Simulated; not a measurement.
Question: Charge is removed step by step from the 3p down level of neutral scandium, starting from [Ne] 3s2 3p(up 3, down 3) 3d1 4s2. Level of theory: non-relativistic Kohn-Sham, BLYP, spin-polarised, spherical densities, point nucleus; open shells are filled with parallel spins first (a radial shooting solver on a logarithmic mesh with Libxc functionals). At the starting occupation the eigenvalue is -32.904 eV. Estimate the energy to remove one whole electron from this level, the eigenvalue at the end, and how far E(n) bends from a straight line.

Answer: Delta-SCF 39.053 eV; final eigenvalue -45.679 eV; the deviation from the straight line is -1.604 eV at 0.5 electron removed, the largest on the grid computed. Slater's transition state (half an electron removed) gives 38.936 eV. Integrating minus the eigenvalue over the occupation (Janak's theorem) gives 39.053 eV. The mean slope of the eigenvalue, de/dn, is 12.8 eV per electron.

Run times: 5 timed runs behind this needed 0.16 to 0.19 s of wall time each (median 0.17 s), on one thread (processor not recorded).
